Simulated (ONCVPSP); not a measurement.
## silicon (Si): ONCV pseudisation with LDA (Perdew-Zunger), scalar-relativistic reference atom.

ONCVPSP 4.0.1 input, shortened (lines: element, Z, core and valence counts, functional; n l f; lmax; l rc ep ncon nbas qcut; lloc lpopt rc5 dvloc0; l nproj debl; icmod fcfact rcfact), LDA (Perdew-Zunger), scalar-relativistic:

```
  Si 14.00    3    2        3      upf
    1    0    2.00
    2    0    2.00
    2    1    6.00
    3    0    2.00
    3    1    2.00
    1
    0    1.90    0.00    3    5    4.10
    1    1.55    0.00    4    9    4.30
    4    5    1.20    0.00
    0    2    4.00
    1    3    2.50
    3    2.75    1.10
```

All-electron outer shells of the reference configuration (LDA (Perdew-Zunger), scalar-relativistic, ld1.x):

```csv
shell,level (eV),outermost node (bohr),outermost maximum (bohr)
2s,-138.73,0.15,0.45
2p,-95.60,–,0.39
3s,-10.88,0.72,1.77
3p,-4.17,0.72,2.14
```

Problem. Is a potential produced?

Solution. No. ONCVPSP 4.0.1 stopped with "test_data: must have ncon+3 <= nbas <= ncon+5, l= 0": the input breaks a rule of the program on the basis size: nbas must lie between ncon + 3 and ncon + 5.

Time and hardware: the ONCVPSP run behind this lasted 0.01 s of wall time on one thread (processor not recorded).
